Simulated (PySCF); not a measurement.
All of these have the formula CH9ClO2Si3. Theory: PySCF, TDDFT B3LYP/def2-SVPD, vertical, gas phase, core orbitals frozen in the response. Geometries: GFN2-xTB; one conformer of each isolated species. Triplets are in the Tamm–Dancoff approximation.

Question: Rank by computed lowest triplet energy, lowest first.
A. `CO[Si@]([SiH3])(Cl)O[SiH3]`
B. `[SiH3]O[SiH2]O[SiH2]CCl`
C. `C[Si@@H](O[SiH3])O[SiH2]Cl`
D. `CO[Si@@H](O[SiH3])[SiH2]Cl`

Answer: D (5.46 eV), B (5.86 eV), A (6.15 eV), C (6.79 eV).

```csv
SMILES,T1 (eV),α (au),first f ≥ 0.01 (nm),gap (eV),HOMO (eV),f (S1),S1 mainly
CO[Si@@H](O[SiH3])[SiH2]Cl,5.46,110.3,202,6.98,-7.67,0.010,H→L (61%)
[SiH3]O[SiH2]O[SiH2]CCl,5.86,106.2,196,7.27,-7.84,0.011,H→L (85%)
CO[Si@]([SiH3])(Cl)O[SiH3],6.15,111.7,182,7.68,-8.01,0.040,H→L (89%)
C[Si@@H](O[SiH3])O[SiH2]Cl,6.79,103.4,161,7.90,-8.14,0.000,H→L (95%)
```

H and L stand for HOMO and LUMO.

Run times: 4 timed runs behind this (TDDFT B3LYP/def2-SVPD; inputs of 16 atoms) needed 60 to 98 s of wall time each, on one thread of Arm Neoverse N1 or Intel Xeon Platinum 8259CL. The hosts were shared with other jobs.
